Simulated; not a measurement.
Species: Sn3+. Configuration: [Kr] 4d10 5s1 (the NIST ground configuration).

All-electron calculation, Dirac Kohn-Sham, PBE, spin-unpolarised, spherical densities, finite nucleus; Fermi nuclear charge, rms radius 4.6519 fm. Program: a radial shooting solver on a logarithmic mesh with Libxc functionals.

Energy parts (Ry):
total: -12353.87063
kinetic: 13007.68847
electron-nucleus: -29886.09157
Hartree: 4853.45036
exchange-correlation: -328.91789

Orbitals (lengths in bohr, moments of r in powers of bohr):
[
 {"orbital": "1s1/2", "occ.": "2", "eigenvalue (Ry)": "-2133.174", "<r^4>": "3.406e-06", "<1/r>": "53.08", "small-component weight": "3.37e-02"},
 {"orbital": "2s1/2", "occ.": "2", "eigenvalue (Ry)": "-323.7900", "<r^4>": "0.0005913", "<1/r>": "12.31", "small-component weight": "7.14e-03"},
 {"orbital": "2p1/2", "occ.": "2", "eigenvalue (Ry)": "-302.5979", "<r^4>": "0.0003812", "<1/r>": "12.29", "small-component weight": "7.16e-03"},
 {"orbital": "2p3/2", "occ.": "4", "eigenvalue (Ry)": "-285.6459", "<r^4>": "0.0004481", "<1/r>": "11.45", "small-component weight": "6.84e-03"},
 {"orbital": "3s1/2", "occ.": "2", "eigenvalue (Ry)": "-64.24377", "<r^4>": "0.02646", "<1/r>": "4.351", "small-component weight": "2.06e-03"},
 {"orbital": "3p1/2", "occ.": "2", "eigenvalue (Ry)": "-55.63351", "<r^4>": "0.02568", "<1/r>": "4.260", "small-component weight": "2.01e-03"},
 {"orbital": "3p3/2", "occ.": "4", "eigenvalue (Ry)": "-52.53787", "<r^4>": "0.02914", "<1/r>": "4.053", "small-component weight": "1.92e-03"},
 {"orbital": "3d3/2", "occ.": "4", "eigenvalue (Ry)": "-37.31981", "<r^4>": "0.02492", "<1/r>": "3.899", "small-component weight": "1.80e-03"},
 {"orbital": "3d5/2", "occ.": "6", "eigenvalue (Ry)": "-36.68084", "<r^4>": "0.02593", "<1/r>": "3.845", "small-component weight": "1.78e-03"},
 {"orbital": "4s1/2", "occ.": "2", "eigenvalue (Ry)": "-12.00455", "<r^4>": "0.8548", "<1/r>": "1.706", "small-component weight": "5.56e-04"},
 {"orbital": "4p1/2", "occ.": "2", "eigenvalue (Ry)": "-9.14117", "<r^4>": "1.128", "<1/r>": "1.590", "small-component weight": "4.96e-04"},
 {"orbital": "4p3/2", "occ.": "4", "eigenvalue (Ry)": "-8.58420", "<r^4>": "1.291", "<1/r>": "1.523", "small-component weight": "4.69e-04"},
 {"orbital": "4d3/2", "occ.": "4", "eigenvalue (Ry)": "-4.09277", "<r^4>": "3.279", "<1/r>": "1.241", "small-component weight": "3.28e-04"},
 {"orbital": "4d5/2", "occ.": "6", "eigenvalue (Ry)": "-4.01468", "<r^4>": "3.446", "<1/r>": "1.224", "small-component weight": "3.21e-04"},
 {"orbital": "5s1/2", "occ.": "1", "eigenvalue (Ry)": "-2.64245", "<r^4>": "37.39", "<1/r>": "0.6111", "small-component weight": "9.69e-05"},
 {"orbital": "5p1/2", "occ.": "0", "eigenvalue (Ry)": "-2.01329", "<r^4>": "66.47", "<1/r>": "0.5257", "small-component weight": "7.38e-05"},
 {"orbital": "5p3/2", "occ.": "0", "eigenvalue (Ry)": "-1.94970", "<r^4>": "74.08", "<1/r>": "0.5091", "small-component weight": "7.03e-05"},
 {"orbital": "5d3/2", "occ.": "0", "eigenvalue (Ry)": "-1.14404", "<r^4>": "273.6", "<1/r>": "0.3662", "small-component weight": "4.11e-05"},
 {"orbital": "5d5/2", "occ.": "0", "eigenvalue (Ry)": "-1.13685", "<r^4>": "280.4", "<1/r>": "0.3641", "small-component weight": "4.09e-05"}
]

The highest occupied level is 5s1/2 at -35.952 eV. The density falls to 0.001 e/bohr^3 at r = 3.33 bohr.

Run on one thread of a shared host, so times are rough (Arm Neoverse N1): 0.18 s of CPU time, 0.18 s wall, 14 iterations on 2259 mesh points.
